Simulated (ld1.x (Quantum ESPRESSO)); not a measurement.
# lanthanum: excitation energies, all-electron against RRKJ

```json
{"Element": "lanthanum (La)", "Generator": "ld1.x (Quantum ESPRESSO) 7.5", "Type": "norm-conserving RRKJ (Kleinman–Bylander form)", "Functional": "BLYP", "Relativity": "non-relativistic", "Frozen core": "[Kr] 4d10", "Valence charge": "11", "Reference configuration": "4f0 5s2 5p6 5d2 6s1 6p0", "Partial waves": "5p (bound): rc 2.50 bohr; 5d (bound): rc 4.10 bohr; 4f (bound, empty): rc 1.55 bohr; 5s (bound): rc 1.26 bohr", "Local potential": "the s channel", "Core correction": "a·sin(br)/r model core, default radius (core density twice the valence density)", "rho0": "0.01"}
```

Occupied shells without a wave of their own: 6s. They enter only through the test configuration that unscreens the potential, and ld1.x also counts them in the model core charge.

Energies are relative to the spin-unpolarised reference configuration 4f0 5s2 5p6 5d2 6s1 6p0; without spin polarisation the order of configurations can differ from experiment. Not all tests gave a result: 2 of 7 tests not solved or not reliable. Left out of the table: 4f1 5s2 5p6 5d0 6s2 6p0 (solver errors, printed error -833 eV); 4f1 5s2 5p6 5d0 6s1 6p0 (solver errors, printed error -822 eV).

ld1.x takes every shell without a wave as core, so the model core holds the 6s electrons as well and exchange and correlation see them twice. This cancels in the reference configuration, but the file is broken for other ones, and its errors say nothing about a proper core correction.

| valence configuration | charge | ΔE all-electron (eV) | error AE − PS (meV) |
| --- | --- | --- | --- |
| 4f0 5s2 5p6 5d1 6s2 6p0 | 0 | -0.113 | +180 |
| 4f0 5s2 5p6 5d1 6s1 6p0 | +1 | 5.466 | -3.7 |
| 4f0 5s2 5p6 5d1 6s0 6p0 | +2 | 15.950 | -474 |
| 4f0 5s2 5p5 5d1 6s2 6p0 | +1 | 26.561 | +462 |
| 4f1 5s2 5p6 5d1 6s0 6p0 | +1 | 3.521 | -315 |

These tests converged, but a pseudo level misses the all-electron one widely, so the file describes the atom poorly there or has found another state: 4f1 5s2 5p6 5d1 6s0 6p0: empty 6s by 4.6 eV.

Note: ghost state, extra bound levels that the all-electron valence spectrum of the same l lacks: p at -148.7 eV. A true bound ghost makes a file unfit for plane-wave use.

Cost: the calculation behind this took 3 s (wall time) on one thread (processor not recorded).
